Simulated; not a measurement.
Reactions of `[CH3][SnH]([OH])[Br]`.

Calculated with an electronic-structure code (gas phase, PBE0-D4/def2-TZVP geometries, no zero-point term in ΔE). CCSD(T)/CBS adds triple-zeta CCSD(T) − MP2 to the extrapolated MP2 energy (def2 sets, frozen cores). This one scheme is used for every species. No spin–orbit coupling; open shells (•) take unrestricted orbitals. Elements past krypton have def2 core potentials. For Br, Ga, Sn outer-core shells are correlated without core-valence functions, which leaves a few kJ/mol of doubt a bond. Scalar relativity is left out up to krypton. One conformer a species, not always the lowest.

(1) Order these by ΔE at CCSD(T)/CBS, lowest first. (Estimate.)
A. `[CH3][SnH]([OH])[Br]` + CH₃OH → `C[O][SnH]([OH])[Br]` + CH₄
B. `[CH3][SnH]([OH])[Br]` + `BC1CC1` → `[OH][SnH2][Br]` + `BC1(C)CC1`
C. `[CH3][SnH]([OH])[Br]` + NH₃ → `[CH3][SnH]([NH2])[OH]` + HBr
D. `[CH3][SnH]([OH])[Br]` → `[OH]`• + `[CH3][SnH][Br]`•
E. `[CH3][SnH]([OH])[Br]` + `C[O][Ga]([OH])[OH]` → `C[O][SnH]([OH])[Br]` + `[CH3][Ga]([OH])[OH]`
F. `[CH3][SnH]([OH])[Br]` + `CC(C)(C)O` → `COC(C)(C)C` + `[OH][SnH2][Br]`

Largest T1 diagnostic: 0.014, for `C[O][Ga]([OH])[OH]`.

## Answers

(1) A (-36.1 kJ/mol), E (+17.0 kJ/mol), B (+41.7 kJ/mol), F (+96.3 kJ/mol), C (+117.3 kJ/mol), D (+414.8 kJ/mol).

Wall times of runs on species here: PBE0-D4/def2-TZVP vibrational analysis (10 runs), 1.7 s to 2.8 min each. They ran on 2 to 4 threads of various AMD EPYC, Arm Neoverse and Intel Xeon processors (where recorded). Some shared hosts; development build.
